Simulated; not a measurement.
Reactions of CH4BBrO2 (`COB(O)Br`).

Program: an electronic-structure code. Geometries: PBE0-D4/def2-TZVP. ΔE: electronic, gas phase. CBS: MP2 limit from def2 TZ/QZ plus the TZ coupled-cluster correction, frozen cores. This one scheme is used for every species, atoms too. No spin–orbit coupling; open shells (•) take unrestricted orbitals. Spin–orbit coupling would lower the free atoms: a little for B, C, O; clearly for Br. def2 core potentials past Kr. For Br, Sn outer-core shells are correlated without core-valence functions, so the limit isn't a true one: a few kJ/mol of doubt a bond, and 10 to 20 or more in all where bonds break to atoms. Scalar relativity is left out up to krypton. Each species was taken in one conformer, which may not be the lowest.

Order these by ΔE at CCSD(T)/CBS, lowest first. (Best estimate.)
A. `COB(O)Br` + H₂ → `COBO` + HBr
B. `COB(O)Br` + H–F → `COB(F)Br` + H₂O
C. `COB(O)Br` → B• + Br• + C• + 4 H• + 2 O•
D. `COB(O)Br` → `[CH2]` (triplet) + `OB(O)Br`
E. `COB(O)Br` + `[OH][SnH2][OH]` → `C[O][SnH2][OH]` + `OB(O)Br`
F. `COB(O)Br` + H₂ → `COBBr` + H₂O
G. `COB(O)Br` + H₂O → `COB(O)O` + HBr

G (-42.8 kJ/mol), B (-9.3 kJ/mol), E (+13.2 kJ/mol), A (+55.4 kJ/mol), F (+101.0 kJ/mol), D (+383.3 kJ/mol), C (+3627.5 kJ/mol).

Largest T1 diagnostic: 0.014, for `[OH][SnH2][OH]`.

Wall-clock times of runs on species here (2 to 10 atoms): PBE0-D4/def2-TZVP relaxation (13 runs), 0.15 to 95 s each on 2 to 4 threads, plus one NVIDIA H100 GPU for one of the runs; PBE0-D4/def2-TZVP vibrational analysis (12 runs), 0.15 s to 2.1 min each on 2 to 4 threads. They ran on various AMD EPYC and Arm Neoverse processors (where recorded). Some hosts and some GPUs were shared, and the program was a development build.
